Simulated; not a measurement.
Values are calculated unless marked as measured or tabulated.
The americium ion Am2+, configuration [Rn] 5f(up 6.5, down 0.5) (fractional occupations, a model configuration).

Code: a radial shooting solver on a logarithmic mesh with Libxc functionals. Model: scalar-relativistic Kohn-Sham, r2SCAN, spin-polarised, spherical densities, finite nucleus; meta-GGA in the generalised Kohn-Sham scheme; Fermi nuclear charge, rms radius 5.9048 fm.

Energy parts (eV):
total: -826388.98
kinetic: 984061.06
electron-nucleus: -2101961.59
Hartree: 305130.96
exchange-correlation: -13619.41

Orbitals (lengths in bohr, moments of r in powers of bohr; r(90%) holds 90 % of the orbital's charge):
orbital  occ.  eigenvalue (eV)  r(90%)
1s down     1        -125551.0  0.0242
1s up       1        -125551.0  0.0242
2s down     1        -23815.24  0.0854
2s up       1        -23815.23  0.0854
2p down     3        -19568.38  0.0840
2p up       3        -19568.37  0.0840
3s up       1        -6099.887   0.207
3s down     1        -6098.984   0.207
3p up       3        -4926.037   0.218
3p down     3        -4925.091   0.218
3d up       5        -3952.242   0.206
3d down     5        -3951.526   0.206
4s up       1        -1600.765   0.434
4s down     1        -1600.342   0.434
4p up       3        -1216.426   0.474
4p down     3        -1216.158   0.474
4d up       5        -844.2883   0.503
4d down     5        -843.9545   0.503
4f up       7        -457.0651   0.515
4f down     7        -456.3270   0.515
5s up       1        -371.1798   0.887
5s down     1        -368.6123   0.884
5p up       3        -251.5121    1.01
5p down     3        -247.8707    1.00
5d up       5        -128.2585    1.20
5d down     5        -123.7025    1.20
6s up       1         -66.8442    1.97
6s down     1         -62.9357    2.01
6p up       3         -38.1068    2.47
6p down     3         -35.4377    2.54
5f up     6.5         -17.2901    2.10
5f down   0.5         -12.8702    2.28

The highest occupied level is 5f down at -12.870 eV. Summed over all electrons, <r^2> = 55.80 bohr^2, which gives a Langevin (diamagnetic) susceptibility term of -44.2 x 10^-6 cm^3/mol.

Time and hardware: the run behind this needed 0.29 s on one thread (processor not recorded).
